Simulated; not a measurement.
All-electron atom: the protactinium ion Pa38+ in [Kr] 4d10 4f7.

Calculated with a radial shooting solver on a logarithmic mesh with Libxc functionals: Dirac Kohn-Sham, PBE, spin-unpolarised, spherical densities, point nucleus; open shells are shared between the two j in proportion to 2j + 1.

Energy parts (eV):
total: -720944.11
kinetic: 883736.09
electron-nucleus: -1781643.64
Hartree: 188143.20
exchange-correlation: -11179.76

Orbitals (lengths in bohr, moments of r in powers of bohr; r(max) is where P^2 peaks):
[
 {"orbital": "1s1/2", "occ.": "2", "eigenvalue (eV)": "-114244.3", "r(max)": "0.008271", "<r^2>": "0.0002695", "<1/r>": "120.7", "<r>": "0.01386"},
 {"orbital": "2s1/2", "occ.": "2", "eigenvalue (eV)": "-22416.71", "r(max)": "0.04932", "<r^2>": "0.003978", "<1/r>": "30.42", "<r>": "0.05743"},
 {"orbital": "2p1/2", "occ.": "2", "eigenvalue (eV)": "-21656.37", "r(max)": "0.03531", "<r^2>": "0.002749", "<1/r>": "30.30", "<r>": "0.04659"},
 {"orbital": "2p3/2", "occ.": "4", "eigenvalue (eV)": "-18026.85", "r(max)": "0.04412", "<r^2>": "0.003915", "<1/r>": "22.51", "<r>": "0.05668"},
 {"orbital": "3s1/2", "occ.": "2", "eigenvalue (eV)": "-6691.386", "r(max)": "0.1390", "<r^2>": "0.02557", "<1/r>": "11.11", "<r>": "0.1490"},
 {"orbital": "3p1/2", "occ.": "2", "eigenvalue (eV)": "-6349.188", "r(max)": "0.1288", "<r^2>": "0.02300", "<1/r>": "11.00", "<r>": "0.1401"},
 {"orbital": "3p3/2", "occ.": "4", "eigenvalue (eV)": "-5508.634", "r(max)": "0.1461", "<r^2>": "0.02900", "<1/r>": "8.948", "<r>": "0.1580"},
 {"orbital": "3d3/2", "occ.": "4", "eigenvalue (eV)": "-4970.096", "r(max)": "0.1125", "<r^2>": "0.02176", "<1/r>": "8.842", "<r>": "0.1363"},
 {"orbital": "3d5/2", "occ.": "6", "eigenvalue (eV)": "-4798.342", "r(max)": "0.1171", "<r^2>": "0.02336", "<1/r>": "8.423", "<r>": "0.1416"},
 {"orbital": "4s1/2", "occ.": "2", "eigenvalue (eV)": "-2648.880", "r(max)": "0.3044", "<r^2>": "0.1118", "<1/r>": "4.946", "<r>": "0.3148"},
 {"orbital": "4p1/2", "occ.": "2", "eigenvalue (eV)": "-2495.228", "r(max)": "0.2999", "<r^2>": "0.1105", "<1/r>": "4.845", "<r>": "0.3118"},
 {"orbital": "4p3/2", "occ.": "4", "eigenvalue (eV)": "-2255.017", "r(max)": "0.3310", "<r^2>": "0.1330", "<1/r>": "4.150", "<r>": "0.3426"},
 {"orbital": "4d3/2", "occ.": "4", "eigenvalue (eV)": "-2012.420", "r(max)": "0.3163", "<r^2>": "0.1280", "<1/r>": "4.004", "<r>": "0.3341"},
 {"orbital": "4d5/2", "occ.": "6", "eigenvalue (eV)": "-1965.601", "r(max)": "0.3249", "<r^2>": "0.1345", "<1/r>": "3.862", "<r>": "0.3427"},
 {"orbital": "4f5/2", "occ.": "3", "eigenvalue (eV)": "-1658.146", "r(max)": "0.2692", "<r^2>": "0.1160", "<1/r>": "3.656", "<r>": "0.3184"},
 {"orbital": "4f7/2", "occ.": "4", "eigenvalue (eV)": "-1644.761", "r(max)": "0.2727", "<r^2>": "0.1186", "<1/r>": "3.604", "<r>": "0.3223"},
 {"orbital": "5s1/2", "occ.": "0", "eigenvalue (eV)": "-1382.883", "r(max)": "0.5800", "<r^2>": "0.3704", "<1/r>": "2.593", "<r>": "0.5762"},
 {"orbital": "5p1/2", "occ.": "0", "eigenvalue (eV)": "-1313.345", "r(max)": "0.5864", "<r^2>": "0.3807", "<1/r>": "2.528", "<r>": "0.5830"},
 {"orbital": "5p3/2", "occ.": "0", "eigenvalue (eV)": "-1225.175", "r(max)": "0.6333", "<r^2>": "0.4371", "<1/r>": "2.266", "<r>": "0.6250"}
]

The highest occupied level is 4f7/2 at -1644.8 eV. Summed over all electrons, <r^2> = 3.588 bohr^2, which gives a Langevin (diamagnetic) susceptibility term of -2.84 x 10^-6 cm^3/mol. The density falls to 0.001 e/bohr^3 at r = 1.02 bohr. For comparison, the ionisation energy in NIST's Atomic Spectra Database is 1670 eV (theoretical). In exact Kohn-Sham theory the highest level is minus the ionisation energy, but local and semilocal functionals leave it too shallow, through self-interaction and a potential that decays too fast; potentials with the right tail come closer.

Beside tabulated values, note that spin-unpolarised runs miss the spin-polarisation part of the exchange energy of open shells.

The run behind this took 0.11 s of wall time on one thread (processor not recorded).
